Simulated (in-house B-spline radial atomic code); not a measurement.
A calculation on Md III (Md2+): its settings, and results tabulated from the run. Method: scalar-relativistic (X2C) TPSS, spin-polarised, spherical fractional occupations, Fermi nucleus of rms radius 5.89206 fm. Calculated with a radial B-spline atomic code at the basis-set limit.

Command:
```bash
python run_scf.py task.json out
```
Settings (nuclear radius in fm, mass in u):
```
Z                101
configuration    [Rn] 5f13
hamiltonian      x2c
method           tpss,tpss
spin_polarised   True
nucleus          fermi
rms_radius       5.89206
atomic_mass      258.09843
speed_of_light   137.035999084
```

Output (hartree, bohr):
```
 radial grid: 80 intervals, B-splines of order 8, outer radius 60 bohr

 iter        energy (Eh)    residual
    1      -35660.687786    1.44e-01
    2      -35660.693586    2.57e-03
    3      -35660.693633    7.58e-04
    4      -35660.693641    4.17e-04
    5      -35660.693631    5.66e-04
    6      -35660.693644    1.30e-04
    7      -35660.693645    2.35e-05
    8      -35660.693645    3.44e-06
    9      -35660.693645    1.42e-06
   10      -35660.693645    2.36e-07

 total energy                    -35660.69364
 kinetic                           46300.1408
 electron-nucleus                 -94515.2049
 Hartree                           13134.7787
 exchange-correlation               -580.4082

 orbital      occ     eigenvalue          <r>       <r^2>       <1/r>       r_max
 1s up      1.000     -5348.2100    0.0108044 0.000172355     175.222     0.00565
 1s down    1.000     -5348.2100    0.0108044 0.000172355     175.222     0.00565
 2s up      1.000     -1037.3501    0.0483523  0.00284959     42.6595     0.04127
 2s down    1.000     -1037.3500    0.0483523  0.00284958     42.6595     0.04127
 2p up      3.000      -839.5246    0.0464843  0.00267298     28.2154     0.03554
 2p down    3.000      -839.5245    0.0464843  0.00267297     28.2154     0.03554
 3s up      1.000      -269.9313     0.127261   0.0187154     14.7412      0.1186
 3s down    1.000      -269.9264      0.12726   0.0187151     14.7414      0.1186
 3p up      3.000      -215.9080     0.133056   0.0206805     10.9934      0.1228
 3p down    3.000      -215.9025     0.133054     0.02068     10.9936      0.1228
 3d up      5.000      -171.6022      0.12301   0.0176856     9.73545      0.1015
 3d down    5.000      -171.5977     0.123009   0.0176851     9.73559      0.1015
 4s up      1.000       -72.7419     0.274565   0.0852851     6.15064      0.2633
 4s down    1.000       -72.7388     0.274572   0.0852887     6.15029      0.2633
 4p up      3.000       -55.0436     0.298218    0.101162     4.87494      0.2842
 4p down    3.000       -55.0414     0.298221    0.101163     4.87477      0.2842
 4d up      5.000       -38.3608     0.310205    0.110699      4.2915      0.2883
 4d down    5.000       -38.3581     0.310201    0.110694     4.29143      0.2883
 5s up      1.000       -17.1269     0.557769    0.348018     2.73379      0.5352
 5s down    1.000       -17.1124     0.557595    0.347806      2.7351      0.5351
 5p up      3.000       -11.4194     0.629697     0.44528     2.21334      0.5964
 5p down    3.000       -11.4003     0.629456    0.444959     2.21455      0.5962
 4f up      7.000       -22.2309     0.299865    0.104338     3.92929      0.2461
 4f down    7.000       -22.2257     0.299857    0.104328     3.92926      0.2461
 5d up      5.000        -5.7421     0.730906    0.607046     1.83079      0.6673
 5d down    5.000        -5.7188     0.730678    0.606753     1.83176       0.667
 6s up      1.000        -2.8120      1.23426     1.70456     1.11195       1.123
 6s down    1.000        -2.7919      1.23632     1.71047      1.1096       1.124
 6p up      3.000        -1.5013      1.56046     2.74614    0.831442       1.365
 6p down    3.000        -1.4878      1.56511     2.76305    0.828499       1.367
 5f up      7.000        -0.7458      1.07612     1.43128     1.25042      0.8045
 5f down    6.000        -0.7231        1.082     1.45141     1.24637      0.8044
```


One-electron X2C: radii and densities carry no picture-change correction, so inner-shell <1/r> comes out high (for 1s by about 2 % at Z = 33, 5 % at 54, 10 % at 75, 30 % at 118) and <r> low.

The calculation behind this took 0.54 s (wall time) on one thread (processor not recorded).
